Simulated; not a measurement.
Computed with an electronic-structure code on PBE0-D4/def2-TZVP structures; ΔE is electronic, products minus reactants. CCSD(T)/CBS is the MP2 limit (def2-TZVPP, def2-QZVPP) plus CCSD(T) − MP2 in def2-TZVPP, frozen cores. This one scheme is used for every species. Functionals use def2-TZVPP. One conformer a species, not always the lowest.

Reaction (ligand exchange at the Si–C bond): `C[SiH](F)C#N` + `CCO` → `CCO[SiH](C)F` + `C#N`

| level | ΔE (kJ/mol) |
| --- | --- |
| PBE0-D4 | -67.2 |
| HF/def2-QZVPP | -78.6 |

(1) What does CCSD(T)/CBS give? (Best estimate.)

Largest T1 diagnostic among the species: 0.014.

Results:

(1) The program gave: -74.5 kJ/mol. The listed levels differ from it by 7.3, -4.1 kJ/mol.

The D4 term adds −5.7 kJ/mol with B3LYP and −3.5 kJ/mol with PBE0; it sums over pairs of atoms, weighted by their polarisabilities, and B3LYP, whose exchange is more repulsive, gets the larger term. From PBE to PBE0 (25 % exact exchange), in def2-TZVPP and without D4, ΔE moves by −3.6 kJ/mol.

B3LYP here is the variant with VWN-RPA as its local correlation; programs differ in this.

CCSD(T)/CBS has its own doubt, a few kJ/mol and more with outer-core shells, so smaller differences from it don't rank the levels.

Wall-clock times of runs on species here (3 to 15 atoms): PBE0-D4/def2-TZVPP single point (4 runs), 0.3 to 4.1 s each on 2 threads, plus one NVIDIA H100 GPU for one of the runs; PBE0-D4/def2-TZVP vibrational analysis (3 runs), 3.6 s to 3.3 min each on 2 threads. The processor was AMD EPYC 7R13 (where recorded). Some hosts and some GPUs were shared, and the program was a development build.
